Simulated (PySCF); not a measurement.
Field gradients from PBE0/pcSseg-1 densities (PySCF, non-relativistic) at GFN2-xTB geometries, isolated species, one conformer each; χzz is the principal value of largest magnitude, with Q(14N) = 0.02044 b, Q(17O) = −0.0256 b. GFN2-xTB bond lengths can be off by several hundredths of an ångström, more for odd bonds, and the gradients follow them. The basis is small and wasn't made for field gradients, so the couplings can be 20 % off.

Question: These 14N couplings (χzz in MHz, η) are listed in rising order: (-5.552, 0.01); (-5.305, 0.05); (-4.959, 0.43); (-4.406, 0.15); (-4.122, 0.29); (-2.623, 0.19). Assign them to: the nitrile nitrogen of `C#CC[Si@@H]1C[C@@H](C#N)[SiH2]1`; N4 (pyridine-type nitrogen) in `[CH3:1][CH2:2][c:3]1[n:4][n:5]([CH3:6])[n:7][c:8]1[CH3:9]`; N8 (pyridine-type nitrogen) in `[CH3:1][CH:2]([CH3:3])[CH2:4][n:5]1[cH:6][cH:7][n:8][n:9]1`; the cyano nitrogen of `C=CC[SiH2]C#C[SiH2]C#N`; the amide nitrogen of `O=C/C=C1/C[C@@H]1CNC=O`; N5 (pyrrole-type nitrogen) in `[CH3:1][C:2]([CH3:3])([CH3:4])[n:5]1[cH:6][n:7][n:8][cH:9]1`.

Answer: -5.552 MHz, η 0.01: the cyano nitrogen of `C=CC[SiH2]C#C[SiH2]C#N`; -5.305 MHz, η 0.05: N8 (pyridine-type nitrogen) in `[CH3:1][CH:2]([CH3:3])[CH2:4][n:5]1[cH:6][cH:7][n:8][n:9]1`; -4.959 MHz, η 0.43: N4 (pyridine-type nitrogen) in `[CH3:1][CH2:2][c:3]1[n:4][n:5]([CH3:6])[n:7][c:8]1[CH3:9]`; -4.406 MHz, η 0.15: the nitrile nitrogen of `C#CC[Si@@H]1C[C@@H](C#N)[SiH2]1`; -4.122 MHz, η 0.29: the amide nitrogen of `O=C/C=C1/C[C@@H]1CNC=O`; -2.623 MHz, η 0.19: N5 (pyrrole-type nitrogen) in `[CH3:1][C:2]([CH3:3])([CH3:4])[n:5]1[cH:6][n:7][n:8][cH:9]1`.

Question: These 17O couplings (χzz in MHz, η) are listed in rising order: (10.32, 0.43); (11.67, 0.39); (12.78, 0.71). Assign them to: O10 (ketone oxygen) in `[CH3:1][N:2]([CH3:3])[C:4](=[O:5])[C@H:6]1[CH:7]=[CH:8][C:9]1=[O:10]`; O10 (aldehyde oxygen) in `[CH3:1][C:2]([CH3:3])([C:4]#[N:5])[CH2:6][C:7](=[O:8])[CH:9]=[O:10]`; O1 (aldehyde oxygen) in `[O:1]=[CH:2]/[CH:3]=[C:4]1/[CH2:5][C@@H:6]1[CH2:7][NH:8][CH:9]=[O:10]`.

Answer: 10.32 MHz, η 0.43: O10 (ketone oxygen) in `[CH3:1][N:2]([CH3:3])[C:4](=[O:5])[C@H:6]1[CH:7]=[CH:8][C:9]1=[O:10]`; 11.67 MHz, η 0.39: O1 (aldehyde oxygen) in `[O:1]=[CH:2]/[CH:3]=[C:4]1/[CH2:5][C@@H:6]1[CH2:7][NH:8][CH:9]=[O:10]`; 12.78 MHz, η 0.71: O10 (aldehyde oxygen) in `[CH3:1][C:2]([CH3:3])([C:4]#[N:5])[CH2:6][C:7](=[O:8])[CH:9]=[O:10]`.

All sites together:

```tsv
nucleus	site	Vzz (au)	η	χzz (MHz)
14N	the nitrile nitrogen of C#CC[Si@@H]1C[C@@H](C#N)[SiH2]1	-0.917	0.15	-4.406
14N	N4 (pyridine-type nitrogen) in [CH3:1][CH2:2][c:3]1[n:4][n:5]([CH3:6])[n:7][c:8]1[CH3:9]	-1.033	0.43	-4.959
14N	N8 (pyridine-type nitrogen) in [CH3:1][CH:2]([CH3:3])[CH2:4][n:5]1[cH:6][cH:7][n:8][n:9]1	-1.105	0.05	-5.305
14N	the cyano nitrogen of C=CC[SiH2]C#C[SiH2]C#N	-1.156	0.01	-5.552
14N	the amide nitrogen of O=C/C=C1/C[C@@H]1CNC=O	-0.858	0.29	-4.122
14N	N5 (pyrrole-type nitrogen) in [CH3:1][C:2]([CH3:3])([CH3:4])[n:5]1[cH:6][n:7][n:8][cH:9]1	-0.546	0.19	-2.623
17O	O10 (ketone oxygen) in [CH3:1][N:2]([CH3:3])[C:4](=[O:5])[C@H:6]1[CH:7]=[CH:8][C:9]1=[O:10]	-1.716	0.43	10.32
17O	O10 (aldehyde oxygen) in [CH3:1][C:2]([CH3:3])([C:4]#[N:5])[CH2:6][C:7](=[O:8])[CH:9]=[O:10]	-2.124	0.71	12.78
17O	O1 (aldehyde oxygen) in [O:1]=[CH:2]/[CH:3]=[C:4]1/[CH2:5][C@@H:6]1[CH2:7][NH:8][CH:9]=[O:10]	-1.941	0.39	11.67
```

Timing: 8 timed runs behind this (PBE0/pcSseg-1 NMR shielding; inputs of 18 to 20 atoms) took 28 s to 2.3 min of wall time each (median 69 s), on one thread of various Arm Neoverse and Intel Xeon processors (where recorded). Some hosts were shared, so the times are rough.
